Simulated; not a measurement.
Reactions of `BB[SiH2]O`.

Computed with an electronic-structure code on PBE0-D4/def2-TZVP structures; ΔE is electronic, products minus reactants. CCSD(T)/CBS adds triple-zeta CCSD(T) − MP2 to the extrapolated MP2 energy (def2 sets, frozen cores). This one scheme is used for every species, atoms too. Functionals use def2-TZVPP. No spin–orbit coupling; open shells (•) take unrestricted orbitals. Spin–orbit coupling would lower the free atoms: a little for B, O, Si. Bonds to Ge are less sure, by a few kJ/mol each and by 10 to 20 or more in all where they break to atoms, as the def2 sets lack core-valence functions. Scalar relativity is left out up to krypton. One conformer a species, not always the lowest. Close contacts that the SMILES don't draw, and that count in the energies: H···B 1.34 Å in `BB[SiH2]O`.

```tsv
reaction	CCSD(T)/CBS(def2) (kJ/mol)
`BB[SiH2]O` + NH₃ → `NB[SiH2]O` + BH₃	?
`BB[SiH2]O` + `[SiH3][SiH2][NH][GeH3]` → `BN[SiH2][SiH3]` + `O[SiH2][BH][GeH3]`	-101
`BB[SiH2]O` + `C=C(S)Cl` → `BSC(=C)Cl` + `B[SiH2]O`	-65
`BB[SiH2]O` + `C[SiH](O)F` → `BBO[SiH](C)F` + `O[SiH3]`	?
`BB[SiH2]O` + H₂ → `BB[SiH3]` + H₂O	79
`BB[SiH2]O` → `BBO` + `[SiH2]`	210
`BB[SiH2]O` + `C[SiH](N)O` → `C[SiH](O)N[SiH2]O` + `BB`	?
`BB[SiH2]O` → 2 B• + 6 H• + O• + Si•	3353
`BB[SiH2]O` + `C[SiH2]N[SiH3]` → `BN([SiH3])[SiH2]C` + `B[SiH2]O`	-94
`BB[SiH2]O` + GeH₄ → `O[SiH2][BH][GeH3]` + BH₃	35
```

(1) Fill in the missing values. (Estimate.)

Largest T1 diagnostic: 0.015, for `BB[SiH3]`.

## Answers

(1) The program gave: `BB[SiH2]O` + NH₃ → `NB[SiH2]O` + BH₃: -105.9 kJ/mol; `BB[SiH2]O` + `C[SiH](O)F` → `BBO[SiH](C)F` + `O[SiH3]`: -105.6 kJ/mol; `BB[SiH2]O` + `C[SiH](N)O` → `C[SiH](O)N[SiH2]O` + `BB`: -69.7 kJ/mol.

Wall-clock times of runs on species here (2 to 15 atoms): PBE0-D4/def2-TZVPP single point (24 runs), 0.05 to 4.1 s each on 2 to 4 threads, plus one NVIDIA H100 GPU for 2 of the runs; PBE0-D4/def2-TZVP vibrational analysis (23 runs), 0.15 s to 3.7 min each on 2 to 4 threads, plus one NVIDIA H100 GPU for one of the runs. They ran on various AMD EPYC, Arm Neoverse and Intel Xeon processors (where recorded). Some hosts and some GPUs were shared, and the program was a development build.
